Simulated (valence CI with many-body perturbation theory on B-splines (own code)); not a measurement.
**Sg91+: fill in the table**

Computed by relativistic CI+MBPT: five valence electrons over a frozen Dirac-Fock core [Ne], radial functions for each j: 11 s, 11 p, 10 d, 8 f, 5 g, 2 h, with the one-electron correlation potential Σ1, the two-electron term Σ2, the three-electron term Σ3, Breit, model QED; selected CI, second order for the rest, scaled by the run's own slope (own B-spline code, finite nucleus).

The last digits are not significant, and no measured levels were compared; by estimate large intervals hold to a few tenths of a per cent, small ones and those within an open d or f shell to about a per cent. Among the levels kept, up to 3800 cm⁻¹ of a level comes from second order outside the variational space, and about a tenth of that is noise between levels of different J, which matters for small intervals.

| Level | E (Ry) |
| --- | --- |
| (3s^2 3p1/2^2 3p3/2) J=3/2 | 0.00 |
| (3s^2 3p1/2^2 3d3/2) J=3/2 | 27.03 |
| (3s^2 3p1/2^2 3d5/2) J=5/2 | 59.82 |
| (3s^2 3p1/2 3p3/2^2) J=3/2 | ? |
| (3s^2 3p1/2 3p3/2^2) J=5/2 | ? |
| (3s^2 3p1/2 3p3/2^2) J=1/2 | 162.14 |
| (3s 3p1/2^2 3p3/2^2) J=5/2 | 182.53 |
| (3s^2 3p1/2 3p3/2 3d3/2) J=3/2 [a] | ? |
| (3s^2 3p1/2 3p3/2 3d3/2) J=5/2 [a] | ? |
| (3s^2 3p1/2 3p3/2 3d3/2) J=1/2 [a] | ? |
| (3s^2 3p1/2 3p3/2 3d3/2) J=1/2 [b] | 186.29 |
| (3s^2 3p1/2 3p3/2 3d3/2) J=3/2 [b] | 186.44 |
| (3s^2 3p1/2 3p3/2 3d3/2) J=7/2 | 186.79 |
| (3s^2 3p1/2 3p3/2 3d3/2) J=5/2 [b] | 190.85 |
| (3s^2 3p1/2 3p3/2 3d3/2) J=1/2 [c] | 192.68 |
| (3s^2 3p1/2 3p3/2 3d3/2) J=3/2 [c] | 193.28 |
| (3s 3p1/2^2 3p3/2 3d3/2) J=5/2 [a] | 209.18 |
| (3s 3p1/2^2 3p3/2 3d3/2) J=3/2 [a] | 209.36 |
| (3s 3p1/2^2 3p3/2 3d3/2) J=1/2 [a] | 209.78 |
| (3s 3p1/2^2 3p3/2 3d3/2) J=7/2 | ? |

Levels are named by their leading jj configuration (3d3/2^4 stands for four electrons in 3d with j = 3/2), which in mixed levels can hold well under half, so a name can repeat and another be missing. Letters in brackets count levels of one name in rising energy.

(1) The levels stand in rising order. What does the calculation give for the missing energies?

Results:

(1) (3s^2 3p1/2 3p3/2^2) J=3/2 159.09; (3s^2 3p1/2 3p3/2^2) J=5/2 160.25; (3s^2 3p1/2 3p3/2 3d3/2) J=3/2 [a] 184.73; (3s^2 3p1/2 3p3/2 3d3/2) J=5/2 [a] 185.54; (3s^2 3p1/2 3p3/2 3d3/2) J=1/2 [a] 185.68; (3s 3p1/2^2 3p3/2 3d3/2) J=7/2 210.53.

Cost: the calculation behind this took 2.5 min of wall time on one thread of Arm Neoverse V2. The host was shared, so the time is rough.
